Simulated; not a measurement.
Reaction (cleavage of the Si–Sn bond): `[CH3][AlH][SnH2][SiH3]` + `[OH][Ga]([Br])[Br]` → `[SiH3][O][Ga]([Br])[Br]` + `[CH3][AlH][SnH3]`

Gas-phase electronic energies from the program, PBE0-D4/def2-TZVP geometries. CCSD(T)/CBS is the MP2 limit (def2-TZVPP, def2-QZVPP) plus CCSD(T) − MP2 in def2-TZVPP, frozen cores. DFT in def2-TZVPP. B3LYP here is the variant with VWN-RPA as its local correlation; programs differ in this. Elements past krypton have def2 core potentials. For Br, Ga, Sn outer-core shells are correlated without core-valence functions, which leaves a few kJ/mol of doubt a bond. Scalar relativity is left out up to krypton. Each species was taken in one conformer, which may not be the lowest.

Is it downhill or uphill in electronic energy at CCSD(T)/CBS, and by how much? (An estimate is asked.)

Computed: Downhill: ΔE = -0.65 eV.

What do these levels give: B3LYP-D4, PBE, HF/def2-TZVPP, MP2/def2-TZVPP, CCSD(T)/def2-TZVPP, HF/def2-QZVPP? (Estimate.)

The program gave: B3LYP-D4 -0.69, PBE -0.43, HF/def2-TZVPP -0.98, MP2/def2-TZVPP -0.71, CCSD(T)/def2-TZVPP -0.71, HF/def2-QZVPP -1.00 eV.

Largest T1 diagnostic among the species: 0.013.

From PBE to PBE0 (25 % exact exchange), in def2-TZVPP and without D4, ΔE moves by −0.09 eV. In def2-TZVPP, CCSD(T) changes the Hartree–Fock value by +0.27 eV (the triples alone add +0.04 eV) and MP2 changes it by +0.27 eV.

Wall-clock times of runs on species here (5 to 13 atoms): PBE0-D4/def2-TZVPP single point (4 runs), 3.5 to 12 s each on 2 to 4 threads; CCSD(T)/def2-TZVPP single point (4 runs), 4.4 s to 5.9 min each on 2 to 4 threads, plus one NVIDIA H100 GPU for one of the runs. They ran on Arm Neoverse V1 or Arm Neoverse V2 (where recorded). Some hosts and some GPUs were shared, so the times are rough. The program was a development build.
